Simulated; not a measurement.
Reaction (substitution at a C–C bond): `C=C[CH2][AlH][Cl]` + `CC(O)F` → `C=COC(C)F` + `[CH3][AlH][Cl]`

Calculated with an electronic-structure code (gas phase, PBE0-D4/def2-TZVP geometries, no zero-point term in ΔE). CBS: MP2 limit from def2 TZ/QZ plus the TZ coupled-cluster correction, frozen cores. DFT in def2-TZVPP. One conformer a species, not always the lowest.

```csv
level,ΔE (eV)
r2SCAN0,0.30
BHLYP,0.12
```

(1) What does CCSD(T)/CBS give? (Best estimate.)

Largest T1 diagnostic among the species: 0.012.

## Answers

(1) Computed: +0.25 eV. The listed levels differ from it by 0.05, -0.13 eV.

At CCSD(T), def2-SVP lies −0.14 eV from the extrapolated value and def2-TZVPP −0.02 eV. From PBE to PBE0 (25 % exact exchange), in def2-TZVPP and without D4, ΔE moves by +0.03 eV.

CCSD(T)/CBS has its own doubt, a few kJ/mol and more with outer-core shells, so smaller differences from it don't rank the levels.

Wall times of runs on species here: PBE0-D4/def2-TZVP vibrational analysis (4 runs), 58 s to 3.9 min each. They ran on 2 to 4 threads of various AMD EPYC, Arm Neoverse and Intel Xeon processors (where recorded). Some shared hosts; development build.
